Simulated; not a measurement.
A set of 12 reactions (ligand exchange), with CCSD(T)/CBS values in kJ/mol:

```tsv
reaction	ΔE
`CBO[SiH](O)F` + `CN[SiH2]Cl` → `CN([SiH2]Cl)[SiH](O)F` + `CBO`	39.5
`CBO[SiH](O)F` + `C[SeH]` → `C[Se][SiH](O)F` + `CBO`	46.4
`NC[SiH]([SiH3])S` + H–F → `F[SiH3]` + `NC[SiH2]S`	-119.9
`O[SiH2]C[AsH2]` + `O[SiH3]` → `[SiH3]O[AsH2]` + `C[SiH2]O`	5.3
`OB(F)[SiH2]Br` + `N[SiH3]` → `[SiH3]N[SiH2]Br` + `OBF`	-92.2
`C[CH](S)[SbH2]` + `CNC` → `C[N](C)[SbH2]` + `CCS`	3.1
`O[SiH2][GeH2][OH]` + `BN` → `BN[SiH2]O` + `[OH][GeH3]`	-55.7
`[GaH2][GeH3]` + `[SiH3]N[SiH3]` → `[SiH3][N]([SiH3])[GaH2]` + GeH₄	-34.0
`O/C=N/[CH2][AlH2]` + H–F → `[F][AlH2]` + `C/N=C/O`	-204.1
`CC1=N[CH]1[SnH3]` + `OBO` → `OB[O][SnH3]` + `CC1=NC1`	-55.5
`[OH][AlH][C]#CS` + `FBS` → `[OH][AlH][S]BF` + `C#CS`	-55.8
`BB(F)OC` + `CN[SiH3]` → `BN(C)[SiH3]` + `COBF`	-179.9
```

Gas-phase electronic energies from the program, PBE0-D4/def2-TZVP geometries. CBS: MP2 limit from def2 TZ/QZ plus the TZ coupled-cluster correction, frozen cores. This one scheme is used for every species. Double bonds are as drawn, so ΔE can hold a change between cis and trans. DFT in def2-TZVPP. B3LYP here is the variant with VWN-RPA as its local correlation; programs differ in this. def2 core potentials past Kr. For As, Br, Ga, Ge, Sb, Se, Sn outer-core shells are correlated without core-valence functions, which leaves a few kJ/mol of doubt a bond. Scalar relativity is left out up to krypton. One conformer a species, not always the lowest. Close contacts that the SMILES don't draw, and that count in the energies: F···Al 2.04 Å in `[OH][AlH][S]BF`.

Task: Give the mean, mean absolute and largest difference (level minus CCSD(T)/CBS, kJ/mol) for: PBE0-D4, B3LYP-D4, ωB97X-V, B2PLYP, PBE, r2SCAN, PBE0, HF/def2-TZVPP, MP2/def2-TZVPP, SCS-MP2/def2-TZVPP, CCSD/def2-TZVPP, MP2/def2-QZVPP, SCS-MP2/def2-QZVPP, MP2/CBS(def2). (Estimate.)

Result: the program gave:
```
             level  mean  mean absolute  largest
           PBE0-D4   5.6            8.0     18.0
          B3LYP-D4   0.9            4.2     13.2
           ωB97X-V   0.2            3.9     -9.3
            B2PLYP  -0.8            5.9    -13.9
               PBE   7.0           10.3     21.7
            r2SCAN   1.0            4.2      8.2
              PBE0   6.0            7.6     18.1
     HF/def2-TZVPP  -2.9           19.4    -41.9
    MP2/def2-TZVPP  -2.4            4.5     -8.6
SCS-MP2/def2-TZVPP  -3.3            5.9    -15.2
   CCSD/def2-TZVPP   0.4            3.6      8.8
    MP2/def2-QZVPP  -2.9            4.3     -8.6
SCS-MP2/def2-QZVPP  -3.8            5.7    -15.4
     MP2/CBS(def2)  -2.6            4.3     -8.2
```

The largest T1 diagnostic in the set is 0.014, for `OB[O][SnH3]` (customary mark 0.02).

CCSD(T)/CBS is a level of theory with its own doubt, and the functionals carry their triple-zeta basis error, so these figures describe this set and don't rank the functionals.

Wall times of runs on species here (2 to 14 atoms): PBE0-D4/def2-TZVPP single point (45 runs), 0.15 to 6.5 s each on 2 to 4 threads, plus one NVIDIA H100 GPU for 2 of the runs; B3LYP-D4/def2-TZVPP single point (45 runs), 0.25 to 8.5 s each on 2 to 4 threads, plus one NVIDIA H100 GPU for 2 of the runs; MP2/def2-QZVPP single point (32 runs), 4.3 to 41 s each on 2 to 4 threads, plus one NVIDIA H100 GPU for 2 of the runs; PBE0-D4/def2-TZVP relaxation (45 runs), 0.76 s to 2.4 min each on 2 to 4 threads, plus one NVIDIA H100 GPU for 2 of the runs; CCSD(T)/def2-TZVPP single point (45 runs), 0.25 s to 11 min each on 2 to 4 threads, plus one NVIDIA H100 GPU for 3 of the runs; PBE0-D4/def2-TZVP vibrational analysis (35 runs), 1.2 s to 3.8 min each on 2 to 4 threads. They ran on various AMD EPYC, Arm Neoverse and Intel Xeon processors (where recorded). Some hosts and some GPUs were shared with other jobs. The program was a development build.
